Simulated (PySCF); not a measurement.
Isomers of C6H9FOSi, one conformer each; single-point electronic energies without zero-point terms and without any empirical dispersion term.

Level: PBE0/pcSseg-1 in PySCF, non-relativistic, each on one gas-phase PBE0-D3(BJ)/def2-SVP geometry that isn't relaxed in the solvent. The solvent is an IEF-PCM continuum (cavity from Bondi-type radii × 1.2). Only the electrostatic response of the medium enters.

```json
{"isomer": "`CC#C[Si@@]1(F)CCCO1`", "relative energy, gas (kcal/mol)": "0.0", "dipole (D)": "3.05"}
{"isomer": "`C[SiH](C)c1occc1F`", "relative energy, gas (kcal/mol)": "44.7", "dipole (D)": "0.84"}
{"isomer": "`[Si@H]1(C#CC)[C@@H](CCO1)F`", "relative energy, gas (kcal/mol)": "54.6", "dipole (D)": "3.43"}
{"isomer": "`CC#C[Si@@H]1OCC[C@@H]1F`", "relative energy, gas (kcal/mol)": "55.3", "dipole (D)": "1.00"}
{"isomer": "`O([Si@H](C#CCF)C=C)C`", "relative energy, gas (kcal/mol)": "79.5", "dipole (D)": "1.45"}
{"isomer": "`C#C[C@@H]1COC[C@@H](F)[SiH2]1`", "relative energy, gas (kcal/mol)": "98.8", "dipole (D)": "2.20"}
{"isomer": "`C#C[C@@H]1COC[C@H](F)[SiH2]1`", "relative energy, gas (kcal/mol)": "99.6", "dipole (D)": "0.99"}
```

Question: How do the relative energies look in acetone (ε = 20.49)?

Answer: 
```csv
isomer,"relative energy, solvent (kcal/mol)",E(solvent) − E(gas) (kcal/mol),dipole in solvent (D)
`CC#C[Si@@]1(F)CCCO1`,0.0,-6.4,3.84
`C[SiH](C)c1occc1F`,48.0,-3.1,1.06
`[Si@H]1(C#CC)[C@@H](CCO1)F`,54.9,-6.1,4.35
`CC#C[Si@@H]1OCC[C@@H]1F`,55.1,-6.6,1.31
`O([Si@H](C#CCF)C=C)C`,80.2,-5.8,1.82
`C#C[C@@H]1COC[C@@H](F)[SiH2]1`,98.7,-6.5,2.87
`C#C[C@@H]1COC[C@H](F)[SiH2]1`,100.3,-5.6,1.06
```

The order is unchanged. Conformers: `[CH3:1][C:2]#[C:3][Si@@:4]1([F:5])[CH2:6][CH2:7][CH2:8][O:9]1` with C3–Si4–C6–C7 144°, Si4–C6–C7–C8 -37°, C6–C7–C8–O9 39°, C7–C8–O9–Si4 -20°; `[CH3:1][SiH:2]([CH3:3])[c:4]1[o:5][cH:6][cH:7][c:8]1[F:9]` with C1–Si2–C4–O5 60°; `[CH3:1][C:2]#[C:3][Si@@H:4]1[O:5][CH2:6][CH2:7][C@H:8]1[F:9]` with C3–Si4–O5–C6 -114°, Si4–O5–C6–C7 21°, O5–C6–C7–C8 -41°, C6–C7–C8–F9 -75°; `[CH3:1][C:2]#[C:3][Si@@H:4]1[O:5][CH2:6][CH2:7][C@@H:8]1[F:9]` with C3–Si4–O5–C6 -116°, Si4–O5–C6–C7 -26°, O5–C6–C7–C8 43°, C6–C7–C8–F9 77°; `[CH2:1]=[CH:2][Si@@H:3]([C:4]#[C:5][CH2:6][F:7])[O:8][CH3:9]` with C1–C2–Si3–C4 119°, C2–Si3–O8–C9 -173°; `[CH:1]#[C:2][C@@H:3]1[CH2:4][O:5][CH2:6][C@@H:7]([F:8])[SiH2:9]1` with C2–C3–C4–O5 176°, C3–C4–O5–C6 75°, C4–O5–C6–C7 -70°, O5–C6–C7–F8 -66°; `[CH:1]#[C:2][C@@H:3]1[CH2:4][O:5][CH2:6][C@H:7]([F:8])[SiH2:9]1` with C2–C3–C4–O5 180°, C3–C4–O5–C6 74°, C4–O5–C6–C7 -76°, O5–C6–C7–F8 -179°. The gains span 3.5 kcal/mol, the gas-phase energies 99.6 kcal/mol.

Run times: 14 timed runs behind this (PBE0/pcSseg-1 NMR shielding; inputs of 18 atoms) took 31 to 85 s of wall time each (median 44 s), on one thread of various AMD EPYC and Arm Neoverse processors. The hosts were shared, so the times are rough.
